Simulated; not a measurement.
Results of a calculation; reference values are marked as such.
Species: Ra3+. Configuration: [Hg] 6p5 (the NIST ground configuration). Level of theory: Dirac Kohn-Sham, LB94 model potential, spin-unpolarised, spherical densities, finite nucleus; open shells fill j = l - 1/2 first; Fermi nuclear charge, rms radius 5.7211 fm (a radial shooting solver on a logarithmic mesh with Libxc functionals).

Radial electron density D(r) = 4 pi r^2 rho(r):

r (bohr)   D(r) (e/bohr)
0.0008907          15.49
0.001029           18.88
0.001198           23.17
0.001383           28.00
0.00161            33.99
0.001859           40.59
0.002165           48.58
0.0025             57.12
0.00291            67.10
0.003361           77.31
0.003913           88.59
0.004555           99.94
0.005261           110.2
0.006124           119.8
0.007073           127.1
0.008234           132.0
0.009509           133.7
0.01107            132.2
0.01278            128.4
0.01488            123.1
0.01719            119.0
0.02001            117.9
0.02311            121.8
0.0269             131.7
0.03132            145.8
0.03617            159.1
0.04211            167.8
0.04863            167.2
0.05661            157.4
0.06538            144.4
0.07612            135.6
0.0879             138.0
0.1023             150.2
0.1182             160.7
0.1376             157.8
0.1602             137.1
0.185              112.0
0.2153             97.13
0.2487             100.3
0.2895             111.1
0.3344             111.7
0.3893             94.74
0.4496             70.03
0.5233             48.56
0.6044             38.23
0.7036             33.93
0.8126             30.07
0.946              23.81
1.101              17.01
1.272              12.08
1.481              8.810
1.71               6.723
1.991              4.791
2.299              3.072
2.676              1.601
3.091             0.6998
3.598             0.2254
4.156            0.05805
4.838           0.009824
5.587           0.001256

D(r) has 4 maxima, at r = 0.00959, 0.0449, 0.125, 0.314 bohr, and minima at 0.0192, 0.0792, 0.224 bohr, inside which lie 2.05, 10.96, 30.21 electrons.

Run time: the calculation behind this needed 0.22 s of wall time on one thread (processor not recorded).
